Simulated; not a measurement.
Coulomb parameter of the 4f shell of neutral thulium in the model configuration [Xe] 4f11.5 6s2 6p1.5, as a second difference U = [E(n + 0.5) + E(n - 0.5) - 2 E(n)] / (0.5)^2 with all orbitals relaxed. "Bare": the charge of the atom changes with n. "Screened": the 6p shell takes up the change at fixed total charge, which measures U(4f,4f) + U(6p,6p) - 2 U(4f,6p). Method: scalar-relativistic Kohn-Sham, PBE, spin-unpolarised, spherical densities, point nucleus; computed with a radial shooting solver on a logarithmic mesh with Libxc functionals. Estimate both.

Answer. U(bare) = 16.268 eV, U(screened by 6p) = 10.173 eV, against the Slater integral F0(4f,4f) = 34.560 eV with frozen orbitals. The step up makes a negative ion, whose loosely bound charge lowers the bare value.

Cost: 5 timed runs behind this took 0.13 to 0.16 s of wall time each (median 0.14 s), on one thread (processor not recorded).
